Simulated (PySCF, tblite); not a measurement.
Parent: `[SiH3:1][c:2]1[p:3][cH:4][p:5][cH:6][p:7]1`, C3H5P3Si.

Computed geometry: GFN2-xTB, gas phase. One conformer each, not checked by frequencies here.

| coordinate of the parent | value |
| --- | --- |
| Si1–C2 | 1.906 Å |
| C2–P3 | 1.740 Å |
| P3–C4 | 1.730 Å |
| C4–P5 | 1.730 Å |
| P5–C6 | 1.729 Å |
| C6–P7 | 1.731 Å |
| C2–P7 | 1.739 Å |
| Si1–C2–P3 | 113.8° |
| Si1–C2–P7 | 115.1° |
| P3–C2–P7 | 131.1° |
| C2–P3–C4 | 107.4° |
| P3–C4–P5 | 134.7° |
| C4–P5–C6 | 104.8° |
| P5–C6–P7 | 134.6° |
| C2–P7–C6 | 107.4° |

Task: How does the shared frame change in `[CH:1]#[C:2][c:3]1[p:4][cH:5][p:6][c:7]([SiH3:8])[p:9]1`, C5H5P3Si? Atoms pair as Si1 = Si8, C2 = C7, P3 = P6, C4 = C5, P5 = P4, C6 = C3, P7 = P9 (parent first).

Result: 
```csv
parent,relative,value in the relative,change
Si1–C2,Si8–C7,1.906 Å,0.000
C2–P3,C7–P6,1.740 Å,0.000
P3–C4,P6–C5,1.732 Å,+0.002
C4–P5,C5–P4,1.726 Å,-0.004
P5–C6,P4–C3,1.753 Å,+0.024
C6–P7,C3–P9,1.755 Å,+0.024
C2–P7,C7–P9,1.736 Å,-0.003
Si1–C2–P3,Si8–C7–P6,115.5°,+1.7
Si1–C2–P7,Si8–C7–P9,112.6°,-2.5
P3–C2–P7,P6–C7–P9,131.9°,+0.8
C2–P3–C4,C7–P6–C5,106.9°,-0.5
P3–C4–P5,P6–C5–P4,135.6°,+0.9
C4–P5–C6,C5–P4–C3,104.8°,0.0
P5–C6–P7,P4–C3–P9,133.3°,-1.3
C2–P7–C6,C7–P9–C3,107.5°,+0.1
```

Of the parent's bonds, P5–C6 and C6–P7 change most and about equally (+0.024 Å). Bonds of the relative outside the shared frame: C1≡C2 1.204, C2–C3 1.412 Å.

Time and hardware: wall time 28 s, on one thread of Arm Neoverse V2 (where recorded). Some hosts were shared with other jobs.
